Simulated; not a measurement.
Kr2+, 34 electrons, occupied as [Ar] 3d9.75 4s2 4p4 4f0.25 (fractional occupations, a model configuration).

Calculated with a radial shooting solver on a logarithmic mesh with Libxc functionals: Dirac Kohn-Sham, PBEsol, spin-unpolarised, spherical densities, point nucleus; open shells fill j = l - 1/2 first.

Energy parts (hartree):
total: -2786.30265
kinetic: 2861.30090
electron-nucleus: -6697.35543
Hartree: 1143.47177
exchange-correlation: -93.71990

Orbitals (lengths in bohr, moments of r in powers of bohr; r(max) is where P^2 peaks; r(90%) holds 90 % of the orbital's charge):
orbital  occ.  eigenvalue (hartree)   <1/r>  r(90%)   r(max)
1s1/2       2             -520.9455   36.75  0.0742  0.02709
2s1/2       2             -69.63911   8.223   0.284   0.1544
2p1/2       2             -63.06276   8.194   0.258   0.1212
2p3/2       4             -61.08676   7.909   0.263   0.1245
3s1/2       2             -10.83252   2.719   0.787   0.4669
3p1/2       2              -8.51025   2.606   0.811   0.4569
3p3/2       4              -8.21729   2.538   0.826   0.4656
3d3/2       4              -4.16735   2.298   0.896   0.4078
3d5/2    5.75              -4.11874   2.280   0.902   0.4105
4s1/2       2              -1.79519  0.9044    2.17    1.303
4p1/2       2              -1.24852  0.7869    2.50    1.444
4p3/2       2              -1.21716  0.7711    2.54    1.470
4f5/2    0.25              -0.18544  0.1731    9.75    6.177
4f7/2       0              -0.18544  0.1731    9.75    6.178

The highest occupied level is 4f5/2 at -5.046 eV. Summed over all electrons, <r^2> = 37.16 bohr^2, which gives a Langevin (diamagnetic) susceptibility term of -29.4 x 10^-6 cm^3/mol. The density falls to 0.001 e/bohr^3 at r = 3.46 bohr.

The calculation behind this took 0.14 s of wall time on one thread (processor not recorded).
